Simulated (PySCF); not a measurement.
C₄H₃NO₂S.
Geometry (PBE0-D3(BJ)/def2-SVP, Å), atoms numbered from 1 in this order:
```
atom  x, y, z in Å
O1     2.430    1.473   -0.798
N2     2.009    0.349   -0.613
O3     2.636   -0.678   -0.747
C4     0.638    0.234   -0.203
C5    -0.036   -0.928    0.078
C6    -1.375   -0.659    0.449
C7    -1.662    0.687    0.432
S8    -0.322    1.649   -0.025
H9     0.436   -1.908    0.013
H10   -2.103   -1.425    0.719
H11   -2.611    1.166    0.670
```

The closed-shell ground state was solved at several levels (PySCF, density fitting, gas phase, non-relativistic).

```tsv
level	basis functions	HOMO (eV)	LUMO (eV)	gap (eV)	dipole (D)
PBE0/IGLO-III	319	-7.83	-2.69	5.14	4.81
PBE0/cc-pVTZ	286	-7.80	-2.58	5.22	4.70
PBE0/def2-TZVP	272	-7.84	-2.66	5.18	4.81
PBE0/aug-cc-pVDZ	215	-7.85	-2.73	5.12	4.85
PBE0/cc-pVDZ	131	-7.71	-2.41	5.30	4.55
```

Task: Estimate the row for PBE0/def2-SVP, a basis of 131 functions; the other rows only guide the guess.

Result: HOMO -7.86 eV, LUMO -2.54 eV, gap 5.32 eV, dipole 4.69 D.

Task: Over all these levels, which gives the widest orbital gap and which the narrowest?

Result: PBE0/def2-SVP has the widest, 5.32 eV, and PBE0/aug-cc-pVDZ the narrowest, 5.12 eV. From the narrowest to the widest the HOMO moves by -0.01 eV and the LUMO by +0.19 eV.

Task: How much does the basis alone move the frontier levels among the 6 PBE0 rows (the withheld one included)?

Result: The HOMO by 0.15 eV and the LUMO by 0.32 eV. By rising basis size (HOMO, LUMO in eV): cc-pVDZ -7.71, -2.41; def2-SVP -7.86, -2.54; aug-cc-pVDZ -7.85, -2.73; def2-TZVP -7.84, -2.66; cc-pVTZ -7.80, -2.58; IGLO-III -7.83, -2.69.

Task: How far do the dipole and the HOMO energy spread over the levels?

Result: The dipole runs from 4.55 to 4.85 D (mean 4.73 D) and the HOMO from -7.86 to -7.71 eV.

Wall time of the runs with 11 atoms in the input: PBE0/def2-SVP NMR shielding, 12 s; PBE0/cc-pVDZ NMR shielding, 13 s; PBE0/aug-cc-pVDZ NMR shielding, 28 s; PBE0/def2-TZVP NMR shielding, 38 s; PBE0/cc-pVTZ NMR shielding, 43 s; PBE0/IGLO-III NMR shielding, 47 s. They ran on one thread of Arm Neoverse V1. This isn't a like-for-like benchmark. The hosts were shared, so the times are rough.
